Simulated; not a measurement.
The numbers below are computed, except where a source is named.
Ionisation ladder of strontium, from Sr I to Sr V. Each ion is in the ground configuration listed by NIST, and IE = E(next ion) - E(this ion). Level of theory: Dirac Kohn-Sham, PBE, spin-unpolarised, spherical densities, finite nucleus; open shells fill j = l - 1/2 first; Fermi nuclear charge, rms radius 4.224 fm (a radial shooting solver on a logarithmic mesh with Libxc functionals).

| species | configuration | E (hartree) | IE, Delta-SCF (eV) | <r> HOMO (bohr) | IE, NIST (eV) | kind | error (eV) |
|---|---|---|---|---|---|---|---|
| Sr I | [Kr] 5s2 | -3179.76593 | 5.885 | 4.33 | 5.695 | exp. | +0.190 |
| Sr II | [Kr] 5s1 | -3179.54966 | 11.005 | 3.90 | 11.030 | exp. | -0.025 |
| Sr III | [Kr] | -3179.14522 | 42.849 | 1.56 | 42.884 | exp. | -0.035 |
| Sr IV | [Ar] 3d10 4s2 4p5 | -3177.57056 | 56.835 | 1.50 | 56.280 | semi-emp. | +0.555 |
| Sr V | [Ar] 3d10 4s2 4p4 | -3175.48192 | 71.562 | 1.45 | 71 | semi-emp. | +0.862 |

Reference values: NIST Atomic Spectra Database (exp. = measured, semi-emp. = semi-empirical, theory = theoretical value adopted there). Errors are taken from the NIST values before rounding. The ionisation energy per charge of the ion left behind rises most, in proportion, at Sr III ([Kr]), from 5.503 to 14.283 eV. Against the entries that are not theoretical the mean signed error is +1.0 % and the largest +3.3 %. Spin polarisation and multiplet splitting are left out, so open shells lie too high by an amount that depends on their filling.

Beside tabulated values, note that spin-unpolarised runs miss the spin-polarisation part of the exchange energy of open shells.

Timing: 6 timed runs behind this took 0.09 to 2.8 s of wall time each (median 0.095 s), on one thread (processor not recorded).
